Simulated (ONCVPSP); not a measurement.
## Building the ONCV potential for Ag (Z = 47) (PBEsol, scalar-relativistic).

Input for ONCVPSP 4.0.1:

```
# ATOM AND REFERENCE CONFIGURATION
# atsym  z   nc   nv     iexc    psfile
  Ag 47.00    8    3  -116133      upf
#
#   n    l    f
    1    0    2.00
    2    0    2.00
    2    1    6.00
    3    0    2.00
    3    1    6.00
    3    2   10.00
    4    0    2.00
    4    1    6.00
    4    2   10.00
    5    0    0.75
    5    1    0.25
#
# PSEUDOPOTENTIAL AND OPTIMIZATION
# lmax
    2
#
#   l,   rc,      ep,       ncon, nbas, qcut
    0    2.65    0.00    4    8    2.10
    1    3.40    0.00    4    8    2.80
    2    1.50    0.00    4    8    8.50
#
# LOCAL POTENTIAL
# lloc, lpopt,  rc(5),   dvloc0
    2    5    1.50    0.00
#
# VANDERBILT-KLEINMAN-BYLANDER PROJECTORs
# l, nproj, debl
    0    2    3.80
    1    3    2.70
    2    0    2.10
#
# MODEL CORE CHARGE
# icmod, fcfact, rcfact
    3    3.50    1.55
#
# LOG DERIVATIVE ANALYSIS
# epsh1, epsh2, depsh
   -2.00    5.00    0.02
#
# OUTPUT GRID
# rlmax, drl
    6.00    0.01
#
# TEST CONFIGURATIONS
# ncnf
    4
# nvcnf
#   n    l    f
    3
    4    2   10.00
    5    0    1.00
    5    1    0.00
#
    3
    4    2   10.00
    5    0    0.00
    5    1    0.00
#
    3
    4    2    9.00
    5    0    0.00
    5    1    0.00
#
    3
    4    2   10.00
    5    0    0.50
    5    1    0.00
#
```

Command:

```bash
oncvpsp.x < Ag.dat > Ag.out
```

The program printed (shortened: citation, most of the input echo, consistency checks and plot data are left out):

```
ONCVPSP  (Optimized Norm-Conservinng Vanderbilt PSeudopotential)
scalar-relativistic version 4.0.1

#   n    l    f        energy (Ha)
    1    0    2.00    -9.3037754E+02
    2    0    2.00    -1.3701041E+02
    2    1    6.00    -1.2291878E+02
    3    0    2.00    -2.5125040E+01
    3    1    6.00    -2.0497487E+01
    3    2   10.00    -1.3194499E+01
    4    0    2.00    -3.5108841E+00
    4    1    6.00    -2.1713622E+00
    4    2   10.00    -2.9452310E-01
    5    0    0.75    -1.7693870E-01
    5    1    0.25    -3.5774254E-02

Reference configufation results
  iterations    33
  all-electron total energy (Ha)   -5.31346874D+03

Begin loop to  construct optimized pseudo wave functions
and semi-local pseudopoentials for all angular momenta

   Wellstate for l =  0  n =  8
     eigenvalue =   3.6231
     asymptotic potential =   4.1231
     half-point radius =  4.3944

Calculating optimized projector #   1

 for l=   0

    Fraction of norm inside rc  0.412291
    Optimizing pswf for qcut=   2.11 a_B^-1,  ecut=   2.22 Ha
    Residual kinetic energy error=  5.51D-03 Ha

    Energy error per electron        Cutoff
         Ha          eV             Ha
         0.01000     0.27211        1.70
         0.00100     0.02721       10.57
         0.00010     0.00272       23.04
         0.00001     0.00027       27.38

Calculating optimized projector #   2

 for l=   0

    Fraction of norm inside rc  0.179086
    Optimizing pswf for qcut=   2.11 a_B^-1,  ecut=   2.22 Ha
    Residual kinetic energy error=  6.33D-01 Ha

    Energy error per electron        Cutoff
         Ha          eV             Ha
         0.01000     0.27211       16.70
         0.00100     0.02721       31.51
         0.00010     0.00272       35.61
         0.00001     0.00027       47.24

   Wellstate for l =  1  n =  8
     eigenvalue =   2.6642
     asymptotic potential =   3.1642
     half-point radius =  5.3849

   Wellstate for l =  1  n = 10
     eigenvalue =   5.3642
     asymptotic potential =   5.8642
     half-point radius =  5.4776

Calculating optimized projector #   1

 for l=   1

    Fraction of norm inside rc  0.242263
    Optimizing pswf for qcut=   2.81 a_B^-1,  ecut=   3.94 Ha
    Residual kinetic energy error=  1.50D-05 Ha

    Energy error per electron        Cutoff
         Ha          eV             Ha
         0.01000     0.27211        0.52
         0.00100     0.02721        0.99
         0.00010     0.00272        2.89
         0.00001     0.00027        4.48

Calculating optimized projector #   2

 for l=   1

    Fraction of norm inside rc  0.240477
    Optimizing pswf for qcut=   2.81 a_B^-1,  ecut=   3.94 Ha
    Residual kinetic energy error=  5.65D-02 Ha

    Energy error per electron        Cutoff
         Ha          eV             Ha
         0.01000     0.27211        7.50
         0.00100     0.02721       21.44
         0.00010     0.00272       24.67
         0.00001     0.00027       31.82

Calculating optimized projector #   3

 for l=   1

    Fraction of norm inside rc  0.171963
    Optimizing pswf for qcut=   2.81 a_B^-1,  ecut=   3.94 Ha
    Residual kinetic energy error=  1.04D+00 Ha

    Energy error per electron        Cutoff
         Ha          eV             Ha
         0.01000     0.27211       10.35
         0.00100     0.02721       16.71
         0.00010     0.00272       28.30
         0.00001     0.00027       31.29

Calculating optimized projector #   1

 for l=   2

    Fraction of norm inside rc  0.645017
    Optimizing pswf for qcut=   8.49 a_B^-1,  ecut=  36.08 Ha
    Residual kinetic energy error=  3.92D-05 Ha

    Energy error per electron        Cutoff
         Ha          eV             Ha
         0.01000     0.27211       23.62
         0.00100     0.02721       29.33
         0.00010     0.00272       34.13
         0.00001     0.00027       68.32

Construct Vanderbilt / Kleinmman-Bylander projectors

B matrix Hermiticity error, ll=   0
   1   2    1.1983E-04

  Orthonormal projector coefficients  1.0348E+01  1.6974E+00

B matrix Hermiticity error, ll=   1
   1   2    3.2865E-05
   1   3    1.0130E-04
   2   3   -1.1897E-04

  Orthonormal projector coefficients  7.4551E+00  2.4892E+00  5.2458E-01

Model core correction analysis
  based on d2Exc/dn_idn_j

d2excae - all-electron derivatives

   -1.832138D-02   -7.934058D-03   -2.768242D-03
   -7.931420D-03   -3.213415D-02   -2.398198D-02
   -2.765668D-03   -2.398674D-02   -3.798184D-02

d2excps - pseudofunction derivatives with no core correction

   -2.879716D-02   -9.086706D-03   -2.972438D-03
   -9.083738D-03   -3.220470D-02   -2.405135D-02
   -2.969807D-03   -2.405688D-02   -3.802410D-02

rms 2nd derivative error    3.535508E-03

rmatch, rhocmatch    1.0859    6.9953

Teter function model core charge with specified parameters

d2excps - pseudofunction derivatives with core correction

   -1.936123D-02   -8.209320D-03   -2.847908D-03
   -8.206669D-03   -3.188983D-02   -2.397053D-02
   -2.845286D-03   -2.397568D-02   -3.799347D-02

rms 2nd derivative error    3.808728E-04

Pseudoatom total energy  -37.793670

Diagnostic tests using Vanderbilt-Kleinman-Bylander pseudopotentials
  1 or more projectors used as specified by nproj input data

   l    rcore       rmatch      e in        delta e   norm test  slope test

   0   2.6636434   2.7445174  -0.1769387  -0.0000004   1.0000863   1.0000961
   0   2.6636434   2.7445174   3.6230613   0.0000335   1.0001416   1.0001416

   1   3.4040293   3.5073830  -0.0357743   0.0000000   1.0000007   0.9999953
   1   3.4040293   3.5073830   2.6642257   0.0000023   1.0000796   1.0000796
   1   3.4040293   3.5073830   5.3642257   0.0000615   1.0000783   1.0000783

   2   1.5089259   1.5547402  -0.2945231  -0.0000029   0.9999994   1.0000102

 Testing for bound ghosts
   n   l    E NL Schr. Eq   E Basis Diag.   E Cutoff

       0                       -0.305216     36.78  WARNING - GHOST(-)
   1   0       -0.176939       -0.174868     36.78

   2   1       -0.035774       -0.029123     33.94

 Testing for highly-localized positive-energy ghosts
       l    <radius>/rc     E Basis Diag.   E Cutoff

       1        0.339077        3.919027     33.94  WARNING - GHOST(+)

Test configuration 0

   n   l     f        eae           eps        diff
   1   0  2.0000 -930.37754232
   2   0  2.0000 -137.01040770
   2   1  6.0000 -122.91878433
   3   0  2.0000  -25.12504013
   3   1  6.0000  -20.49748707
   3   2 10.0000  -13.19449862
   4   0  2.0000   -3.51088409
   4   1  6.0000   -2.17136218
   4   2 10.0000   -0.29452310   -0.29452600   -2.90D-06
   5   0  0.7500   -0.17693870   -0.17693907   -3.70D-07
   5   1  0.2500   -0.03577425   -0.03577425    4.93D-09

    Total energies and differences
      AE_ref= -5.31346874D+03  AE_tst= -5.31346874D+03  dif=  0.00D+00
      PS_ref= -3.77936704D+01  PS_tst= -3.77936704D+01  dif=  7.11D-15
      PSP excitation error= -7.11D-15

Test configuration 1

   n   l     f        eae           eps        diff
   1   0  2.0000 -930.35701219
   2   0  2.0000 -136.99047868
   2   1  6.0000 -122.89883150
   3   0  2.0000  -25.10483980
   3   1  6.0000  -20.47729013
   3   2 10.0000  -13.17436085
   4   0  2.0000   -3.49003526
   4   1  6.0000   -2.15033603
   4   2 10.0000   -0.27389483   -0.27368134    2.13D-04
   5   0  1.0000   -0.16247501   -0.16240252    7.25D-05

    Total energies and differences
      AE_ref= -5.31346874D+03  AE_tst= -5.31350355D+03  dif= -3.48D-02
      PS_ref= -3.77936704D+01  PS_tst= -3.78284789D+01  dif= -3.48D-02
      PSP excitation error=  1.76D-06

Test configuration 2

   n   l     f        eae           eps        diff
   1   0  2.0000 -930.65753480
   2   0  2.0000 -137.28676295
   2   1  6.0000 -123.19535569
   3   0  2.0000  -25.40264045
   3   1  6.0000  -20.77507942
   3   2 10.0000  -13.47176177
   4   0  2.0000   -3.79194555
   4   1  6.0000   -2.45351131
   4   2 10.0000   -0.57486795   -0.57497081   -1.03D-04

    Total energies and differences
      AE_ref= -5.31346874D+03  AE_tst= -5.31321889D+03  dif=  2.50D-01
      PS_ref= -3.77936704D+01  PS_tst= -3.75436487D+01  dif=  2.50D-01
      PSP excitation error= -1.66D-04

Test configuration 3

psatom: WARNING lschvkbb convergence error n,l,iter=   2   1   3
ea(ii),et,emin,emax -3.577425E-02 -3.935167E-02 -3.935167E-02 -3.935167E-02
run_config: WARNING for fully non-local PS atom, stg. 1
 WARNING no output for configuration 4

Test configuration 4

   n   l     f        eae           eps        diff
   1   0  2.0000 -930.50062601
   2   0  2.0000 -137.13222942
   2   1  6.0000 -123.04068772
   3   0  2.0000  -25.24729185
   3   1  6.0000  -20.61973730
   3   2 10.0000  -13.31663292
   4   0  2.0000   -3.63444667
   4   1  6.0000   -2.29537426
   4   2 10.0000   -0.41823433   -0.41827846   -4.41D-05
   5   0  0.5000   -0.28325286   -0.28340643   -1.54D-04

    Total energies and differences
      AE_ref= -5.31346874D+03  AE_tst= -5.31339256D+03  dif=  7.62D-02
      PS_ref= -3.77936704D+01  PS_tst= -3.77174399D+01  dif=  7.62D-02
      PSP excitation error= -4.82D-05
```

Note: ghosts flagged at negative energy: s at -8.3 eV; GHOST(+) flagged for p at 106.6 eV. A true bound ghost makes a file unfit for plane-wave use.

The run took about 7.7 s on one core of a shared server CPU.
